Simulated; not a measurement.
Species: Sm7+. Configuration: [Kr] 4d9 4f2 5s2 5p6 (not the ground configuration).

Calculated with a radial shooting solver on a logarithmic mesh with Libxc functionals: scalar-relativistic Kohn-Sham, PBEsol, spin-polarised, spherical densities, finite nucleus; open shells are filled with parallel spins first (spin-orbit coupling, left out, can overturn this in heavy ions); Fermi nuclear charge, rms radius 5.0819 fm.

Energy parts (Ry):
total: -20811.1176
kinetic: 22245.8265
electron-nucleus: -50149.1667
Hartree: 7544.9806
exchange-correlation: -452.7580

Orbitals (lengths in bohr, moments of r in powers of bohr):
orbital  occ.  eigenvalue (Ry)      <r^4>
1s up       1        -3438.706  1.319e-06
1s down     1        -3438.705  1.319e-06
2s up       1        -570.4628  0.0002124
2s down     1        -570.4192  0.0002124
2p up       3        -510.0436  0.0001575
2p down     3        -510.0089  0.0001575
3s up       1        -133.0636   0.008338
3s down     1        -132.9682   0.008320
3p up       3        -114.1773   0.008715
3p down     3        -114.0802   0.008692
3d up       5        -88.58276   0.007026
3d down     5        -88.49082   0.007001
4s up       1        -34.16484     0.1945
4s down     1        -33.89871     0.1950
4p up       3        -27.84325     0.2472
4p down     3        -27.58154     0.2485
4d up       5        -18.95392     0.3581
4d down     4        -18.70013     0.3625
5s up       1        -10.49474      4.087
5s down     1        -10.40688      4.179
4f up       2         -9.18849     0.7735
4f down     0         -8.95850     0.8143
5p up       3         -8.58932      6.056
5p down     3         -8.52325      6.197

The highest occupied level is 5p down at -115.96 eV. The configuration is held as typed, so some empty levels lie below it. Summed over all electrons, <r^2> = 26.00 bohr^2, which gives a Langevin (diamagnetic) susceptibility term of -20.6 x 10^-6 cm^3/mol. The density falls to 0.001 e/bohr^3 at r = 2.82 bohr. The spin density at the nucleus is 0.244 e/bohr^3 (1s -0.242, 2s -2.357, 3s -5.703, 4s 1.697, 5s 6.849).

The run behind this took 0.24 s (wall time) on one thread (processor not recorded).
